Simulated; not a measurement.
Reactions of CH₃AlF₂S, SMILES `FC[S][AlH][F]`.

Program: an electronic-structure code. Geometries: PBE0-D4/def2-TZVP. ΔE: electronic, gas phase. CBS: MP2 limit from def2 TZ/QZ plus the TZ coupled-cluster correction, frozen cores. This one scheme is used for every species, atoms too. Functionals use def2-TZVPP. No spin–orbit coupling; open shells (•) take unrestricted orbitals. Spin–orbit coupling would lower the free atoms: a little for Al, C, F, S. For Br, Se outer-core shells are correlated without core-valence functions, so the limit isn't a true one: a few kJ/mol of doubt a bond, and 10 to 20 or more in all where bonds break to atoms. Scalar relativity is left out up to krypton. One conformer a species, not always the lowest. Close contacts that the SMILES don't draw, and that count in the energies: Al···F 1.96 Å in `FC[S][AlH][F]`.

```csv
reaction,ωB97X-V (kcal/mol)
`FC[S][AlH][F]` + `C[SeH]` → `C[Se][AlH][F]` + `FCS`,3.0
`FC[S][AlH][F]` → Al• + C• + 2 F• + 3 H• + S•,687.5
`FC[S][AlH][F]` + `[CH3][AlH][CH2]CCl` → `[F][AlH][CH2]CCl` + `[CH3][AlH][S]CF`,2.0
`FC[S][AlH][F]` + ethanol → `CCOCF` + `[F][AlH][SH]`,-1.7
`FC[S][AlH][F]` + CH₃SH → `C[S][AlH][F]` + `FCS`,4.6
`FC[S][AlH][F]` + HBr → `[F][AlH][Br]` + `FCS`,-8.7
`FC[S][AlH][F]` + `NC=O` → `O=CNCF` + `[F][AlH][SH]`,0.1
`FC[S][AlH][F]` + `FBCF` → `F[CH2][AlH][F]` + `FBSCF`,17.8
`FC[S][AlH][F]` + H₂ → `C[S][AlH][F]` + H–F,-17.7
`FC[S][AlH][F]` + H₂S → `[F][AlH][SH]` + `FCS`,2.7
```

Task: Give the CCSD(T)/CBS values in the same order. (An estimate is asked.)

Result: The calculation gave: 2.6, 687.1, 2.5, -0.1, 4.8, -8.4, 0.8, 18.5, -20.7, 3.2 kcal/mol.

Largest T1 diagnostic: 0.018, for Al•.

Wall-clock times of runs on species here (2 to 13 atoms): PBE0-D4/def2-TZVPP single point (22 runs), 0.05 to 4.7 s each; PBE0-D4/def2-TZVP vibrational analysis (20 runs), 0.15 s to 3 min each. They ran on 2 to 4 threads of various AMD EPYC, Arm Neoverse and Intel Xeon processors (where recorded). Some hosts were shared, and the program was a development build.
